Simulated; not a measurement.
C2H10Al2O4, singlet, at a GFN2-xTB geometry (such geometries of metal compounds can be far from the true shape). Base run: MP2/6-31G* run with an electronic-structure code.

Here is a job for the program.
Input:
```yaml
crystal:
  periodic: [false, false, false]
  atoms:
    - {symbol: Al, position_ang: [1.27861664, -0.10478913, -0.00879224]}
    - {symbol: Al, position_ang: [-1.27847983, 0.10484609, 0.02037651]}
    - {symbol: C, position_ang: [-0.03670196, 1.75562341, -0.31964601]}
    - {symbol: H, position_ang: [0.98916116, 1.90607584, 0.06485734]}
    - {symbol: H, position_ang: [-0.64017985, 2.51850419, 0.18371512]}
    - {symbol: H, position_ang: [-0.01312590, 2.02294181, -1.37683142]}
    - {symbol: O, position_ang: [1.80905857, -0.01905133, 1.54985466]}
    - {symbol: H, position_ang: [2.01234836, -0.03476708, 2.47020330]}
    - {symbol: O, position_ang: [2.29792983, 0.02830284, -1.29494058]}
    - {symbol: H, position_ang: [2.83484455, 0.05258999, -2.06927220]}
    - {symbol: C, position_ang: [0.02934674, -1.75868539, -0.30314788]}
    - {symbol: H, position_ang: [-0.98713227, -1.90523122, 0.10693582]}
    - {symbol: H, position_ang: [0.64463238, -2.51665061, 0.19329687]}
    - {symbol: H, position_ang: [-0.01915844, -2.03638178, -1.35680243]}
    - {symbol: O, position_ang: [-1.77195451, 0.03449775, 1.59188330]}
    - {symbol: H, position_ang: [-1.95345427, 0.05928468, 2.51657720]}
    - {symbol: O, position_ang: [-2.32786724, -0.04076578, -1.23997014]}
    - {symbol: H, position_ang: [-2.88291617, -0.07260220, -2.00112969]}
basis:
  gaussian:
    orbitals: 6-31G*
magnetization: {spin_polarized: false}
correlation: {method: mp2}
```

The base run was repeated with changes; each row names its change, and settings that it needs were set with it.

```csv
change,ΔE vs base (eV),SCF-reference <S^2>
base,0.00,0.000
charge = 0; multiplicity = 3,8.35,2.006
charge = 0; multiplicity = 5,16.21,6.014
charge = 1; multiplicity = 2,9.68,0.845
charge = -1; multiplicity = 2,3.32,0.753
charge = 1; multiplicity = 4,17.33,3.764
reference = unrestricted,0.00,0.000
charge = 2; multiplicity = 1,25.06,0.000
```

All states are at the same geometry, so the differences are vertical. Another spin state of an ion may lie lower. Anions depend strongly on diffuse functions, and one that lies above the neutral species isn't bound at this level. A row whose <S^2> is well above S(S+1) is a mixture of spin states.
